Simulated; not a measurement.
All-electron atom: the iron ion Fe14+ in [Ne] 3s2. Method: Dirac Kohn-Sham, OLYP, spin-unpolarised, spherical densities, finite nucleus; Fermi nuclear charge, rms radius 3.7377 fm; computed with a radial shooting solver on a logarithmic mesh with Libxc functionals.

Radial electron density D(r) = 4 pi r^2 rho(r):

r (bohr),D(r) (e/bohr)
0.003791,1.957
0.004743,2.892
0.005934,4.220
0.007364,5.987
0.009213,8.443
0.01153,11.63
0.01442,15.53
0.01804,20.00
0.02257,24.59
0.02824,28.58
0.03533,31.04
0.0442,31.19
0.05529,28.98
0.06862,25.71
0.08585,23.39
0.1074,24.31
0.1344,28.58
0.1681,33.03
0.2103,32.95
0.2631,26.21
0.3292,15.96
0.4118,8.084
0.5152,5.056
0.6446,4.273
0.8,2.904
1.001,1.166
1.252,0.2527
1.567,0.02597
1.96,0.001015

D(r) has 2 maxima, at r = 0.0402, 0.188 bohr, and minima at 0.0908 bohr, inside which lie 2.13 electrons.

Run time: the calculation behind this took 0.05 s of wall time on one thread (processor not recorded).
